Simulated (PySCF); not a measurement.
Simulated O 1s region for `COCO[SiH3]`, binding energy against the vacuum level.

Every computed line was given a Gaussian of 0.6 eV full width at half maximum and an area set by the number of equivalent atoms; the highest printed point is 100. Method used: PySCF 2.14.0, delta-SCF UKS SCAN, pcX-2 on the ionised atom, pcseg-1 elsewhere, spin-free X2C.

binding energy (eV), intensity and a bar:
```
    537.3          0 
    537.4          1 
    537.5          3 #
    537.6          6 ##
    537.7         14 ####
    537.8         26 ########
    537.9         44 #############
    538.0         63 ###################
    538.1         81 ########################
    538.2         94 ############################
    538.3        100 ##############################
    538.4         99 ##############################
    538.5         92 ############################
    538.6         78 #######################
    538.7         59 ##################
    538.8         40 ############
    538.9         24 #######
    539.0         12 ####
    539.1          5 ##
    539.2          2 #
    539.3          1 
    539.4          0
```

Task: How many maxima does the curve show, and how many computed lines lie under it?

Result: The curve has 1 maximum (at 538.3 eV). Under it lie 2 lines from 2 inequivalent oxygen sites. At this width some lines have no maximum of their own.

Task: Decompose the envelope and assign each component. Numbering: `[CH3:1][O:2][CH2:3][O:4][SiH3:5]`.

Result: 
```csv
position (eV),relative area,line,atoms,environment
538.15,1,O 1s,O4,silyl ether oxygen
538.53,1,O 1s,O2,ether oxygen
```

Task: Above which line width would these two lines show one maximum?

Result: Two equal Gaussians merge once their distance is under 2σ = FWHM/1.177. With 0.38 eV between them that is a full width over 0.45 eV.

The listed O 1s values span 0.38 eV, from O4 (bonded to C and Si) to O2 (bonded to 2 C). Summing the Pauling electronegativity differences to the bonded atoms, each weighted by its formal bond order, gives -2.43 for the lowest site and -1.78 for the highest.

No satellites, vibrations or lifetime broadening are included. One conformer (not necessarily the lowest) at the GFN2-xTB geometry, without solvent, vibrations or thermal averaging. GFN2-xTB frequencies show an imaginary mode (45i cm⁻¹), so this geometry is no minimum at that level.

Shape of the structure used: `[CH3:1][O:2][CH2:3][O:4][SiH3:5]`: C1–O2–C3–O4 -65°, O2–C3–O4–Si5 -134°.

Cost: the PySCF run behind this (13 atoms in its input) took 1.7 min (wall time) on one thread of Arm Neoverse N1, with a peak memory of 0.64 GiB. The host was shared with other jobs.
